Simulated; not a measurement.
System: H$_{3}$SiO, charge 0, doublet. H3SiO (SMILES O[SiH2], doublet).
B3LYP-D3(BJ)/def2-TZVP minimum from the program:
```
Si
O 1 1.6585
H 2 0.9610 1 118.01
H 1 1.4847 2 105.38 3 -170.62
H 1 1.4946 4 110.37 2 -119.93
```
Charge 0, spin multiplicity 2.

Atomisation energy term by term, kcal/mol (programs: the program). UHF or UKS for unpaired electrons; spin-orbit terms are left out. Correlated methods leave the cores frozen. Rows without X2C or -DK are non-relativistic. CBS(X,Y): correlation extrapolated as X^-3, Hartree-Fock from the larger set (Q,5: extrapolated as (X+1)exp(-9√X)). A bracket is a step between two methods taken in the basis named. 'core' is core correlation in cc-pwCVTZ (1s frozen past Ne), 'X2C' scalar relativity in cc-pVTZ-DK, both at CCSD(T). For partners of very few electrons the exact lower level stands in for a higher one.

| term | basis | kcal/mol |
|---|---|---|
| Hartree-Fock | CBS(cc-pV(Q+d)Z,cc-pV(5+d)Z) | 265.22 |
| CCSD correlation | CBS(cc-pV(Q+d)Z,cc-pV(5+d)Z) | 95.51 |
| (T) | CBS(cc-pV(Q+d)Z,cc-pV(5+d)Z) | 5.01 |
| CCSDT(Q) - CCSD(T) | cc-pV(T+d)Z | 0.01 |
| core correlation | cc-pwCVTZ | 0.06 |
| scalar relativity | X2C, cc-pVTZ-DK | -0.91 |
| minus zero-point energy | B3LYP-D3(BJ)/def2-TZVP, harmonic | -17.99 |
| sum: D0 |  | 346.9 |

The step beyond CCSD(T) by other levels: CCSDT(Q) in cc-pV(D+d)Z 0.44 kcal/mol.
